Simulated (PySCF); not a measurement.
Calculation: TPSSh-D3(BJ)/def2-TZVP // PBE-D3(BJ)/def2-SVP run with PySCF. Isolated molecules, 0 K electronic values unless said otherwise. One relaxed conformer stands for a flexible species; it need not be the lowest. 

Reference species: [Zr(OH)4(pyridine)] (neutral, multiplicity 1).

| Quantity | Value |
|---|---|
| HOMO–LUMO gap | 5.14 eV |

Changed species: [Zr(OH)4(O(CH3)2)] (adduct with O(CH3)2; the reference has adduct with pyridine).

### Question
Predict the effect on the HOMO–LUMO gap.

### Answer
the HOMO–LUMO gap increases by 1.85 eV, to 6.99 eV.
